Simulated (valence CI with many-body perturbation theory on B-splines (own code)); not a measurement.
## Pa LIX: what the settings do

Calculated by valence CI with perturbative core correlation (CI+MBPT): five valence electrons over a frozen Dirac-Fock core [Ar] 3d10, radial functions for each j: 6 s, 6 p, 5 d, 3 f, 1 g, with the one-electron correlation potential Σ1, the two-electron term Σ2, the three-electron term Σ3, Breit, model QED; selected CI, second order for the rest, scaled by the run's own slope (own B-spline code, finite nucleus).

The last digits are not significant, and no measured levels were compared; by estimate large intervals hold to a few tenths of a per cent, small ones and those within an open d or f shell to about a per cent. Among the levels kept, up to 390 cm⁻¹ of a level comes from second order outside the variational space, and about a tenth of that is noise between levels of different J, which matters for small intervals.

The reference run has the lowest level (4s^2 4p1/2^2 4p3/2) J=3/2 and an ionisation energy of 3711.40 eV. Its largest variational space holds 9998 state functions.

Levels are named by their leading jj configuration (3d3/2^4 stands for four electrons in 3d with j = 3/2), which in mixed levels can hold well under half, so a name can repeat and another be missing. Letters in brackets count levels of one name in rising energy.

Changed runs:
A. hole-hole ladder in Σ2 on → off
B. size limit of the variational space 10000 → 3000; lowest core n in screening and Σ2 1 → 2
C. Davidson tolerance 2e-05 → 0.0003
D. cutoff of virtual states (hartree) 16562 → 220.5 (bad on purpose)

Excitation energies of the reference run in cm⁻¹, and shifts in cm⁻¹:

```tsv
Level	Reference	A	B	C	D
(4s^2 4p1/2^2 4d3/2) J=3/2	1744890	-27	-4.4	0	+534
(4s^2 4p1/2 4p3/2^2) J=3/2	2282030	-118	+0.2	0	-669
(4s^2 4p1/2^2 4d5/2) J=5/2	2307270	-33	-5.9	0	+254
(4s^2 4p1/2 4p3/2^2) J=5/2	2339790	-73	-1.0	0	-655
(4s^2 4p1/2 4p3/2^2) J=1/2	2414990	+3.1	+1.6	0	-641
(4s 4p1/2^2 4p3/2^2) J=5/2	3459980	-95	+3.0	0	+137
(4s 4p1/2^2 4p3/2^2) J=1/2	3626490	+25	+3.7	0	+182
(4s 4p1/2^2 4p3/2^2) J=3/2	3642270	-18	-0.3	0	+196
(4s^2 4p1/2 4p3/2 4d3/2) J=5/2 [a]	4015130	-149	-3.7	0	-129
(4s^2 4p1/2 4p3/2 4d3/2) J=3/2 [a]	4024120	-150	-3.2	0	-117
(4s^2 4p1/2 4p3/2 4d3/2) J=1/2 [a]	4024600	-148	+0.4	0	-118
(4s^2 4p1/2 4p3/2 4d3/2) J=7/2	4076070	-105	-3.4	0	-115
Ionisation energy (eV)	3711.40	-0.04	+0.00089	0	-0.38
```

No effect on these energies: C.

Time and hardware: 5 timed runs behind this took 50 to 68 s of wall time each (median 67 s), on one thread of Arm Neoverse N1. The hosts were shared, so the times are rough.
